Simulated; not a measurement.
`C[O][In]([SH])[O]C` + NH₃ → `C[O][In]([NH2])[SH]` + CH₃OH  (ligand exchange at the In–O bond)

Computed with an electronic-structure code on PBE0-D4/def2-TZVP structures; ΔE is electronic, products minus reactants. CCSD(T)/CBS is the MP2 limit (def2-TZVPP, def2-QZVPP) plus CCSD(T) − MP2 in def2-TZVPP, frozen cores. This one scheme is used for every species. DFT in def2-TZVPP. B3LYP here is the variant with VWN-RPA as its local correlation; programs differ in this. HSE06 is defined as in plane-wave codes. def2 core potentials past Kr. For In outer-core shells are correlated without core-valence functions, which leaves a few kJ/mol of doubt a bond. One conformer a species, not always the lowest.

| level | ΔE (kJ/mol) | difference from CCSD(T)/CBS |
| --- | --- | --- |
| LDA (SPW92) | 5.8 | -5.7 |
| PBE-D4 | 12.7 | 1.2 |
| revPBE-D4 | 14.2 | 2.7 |
| r2SCAN-D4 | 14.1 | 2.6 |
| B97M-V | 18.3 | 6.8 |
| B3LYP-D4 | 13.7 | 2.2 |
| r2SCANh-D4 | 12.1 | 0.6 |
| r2SCAN0-D4 | 9.5 | -2.0 |
| HSE06-D4 | 8.3 | -3.2 |
| BHLYP-D4 | 11.2 | -0.3 |
| CAM-B3LYP-D4 | 11.6 | 0.1 |
| ωB97X-V | 11.1 | -0.4 |
| ωB97M-V | 9.5 | -2.0 |
| B2PLYP | 12.5 | 1.0 |
| PBE-QIDH | 7.6 | -3.9 |
| PBE | 11.3 | -0.2 |
| BLYP | 15.6 | 4.1 |
| r2SCAN | 13.5 | 2.0 |
| PBE0 | 7.1 | -4.4 |
| B3LYP | 11.7 | 0.2 |
| r2SCANh | 11.5 | 0.0 |
| r2SCAN0 | 8.8 | -2.7 |
| HSE06 | 7.0 | -4.5 |
| BHLYP | 9.1 | -2.4 |
| CAM-B3LYP | 10.2 | -1.3 |
| LC-ωPBE | 7.6 | -3.9 |
| RPA@PBE/def2-TZVPP | 12.3 | 0.8 |
| HF/def2-SVP | 13.4 | 1.9 |
| MP2/def2-SVP | 18.3 | 6.8 |
| CCSD/def2-SVP | 16.8 | 5.3 |
| CCSD(T)/def2-SVP | 17.8 | 6.3 |
| MP2/def2-TZVPP | 9.8 | -1.7 |
| SCS-MP2/def2-TZVPP | 10.9 | -0.6 |
| CCSD/def2-TZVPP | 9.4 | -2.1 |
| HF/def2-QZVPP | 10.1 | -1.4 |
| MP2/def2-QZVPP | 10.4 | -1.1 |
| SCS-MP2/def2-QZVPP | 11.4 | -0.1 |
| HF/CBS(def2) | 10.2 | -1.3 |
| MP2/CBS(def2) | 10.4 | -1.1 |
| CCSD/CBS(def2) | 10.0 | -1.5 |
| CCSD(T)/CBS | 11.5 | 0 |

Largest T1 diagnostic among the species: 0.016.

From r2SCAN to r2SCAN0 (25 % exact exchange), in def2-TZVPP and without D4, ΔE moves by −4.7 kJ/mol. At CCSD(T), def2-SVP lies +6.3 kJ/mol from the extrapolated value and def2-TZVPP −0.6 kJ/mol. Leaving LDA and LC-ωPBE aside and taking each functional with its dispersion term where it has one, the values spread over 10.6 kJ/mol, from PBE-QIDH to B97M-V. LDA lies −5.5 kJ/mol from PBE without D4.

CCSD(T)/CBS has its own doubt, a few kJ/mol and more with outer-core shells, so smaller differences from it don't rank the levels.

Wall-clock times of runs on species here (4 to 13 atoms): CCSD(T)/def2-SVP single point (4 runs), 0.51 to 19 s each on 2 to 4 threads, plus one NVIDIA H100 GPU for one of the runs; r2SCAN0-D4/def2-TZVPP single point (4 runs), 0.86 to 12 s each on 2 to 4 threads, plus one NVIDIA H100 GPU for one of the runs; B97M-V/def2-TZVPP single point (4 runs), 1.2 to 19 s each on 2 to 4 threads, plus one NVIDIA H100 GPU for one of the runs; PBE0-D4/def2-TZVP vibrational analysis (4 runs), 7.5 s to 6.7 min each on 2 to 4 threads, plus one NVIDIA H100 GPU for one of the runs. The processor was AMD EPYC 7R13 (where recorded). Some hosts and some GPUs were shared, and the program was a development build.
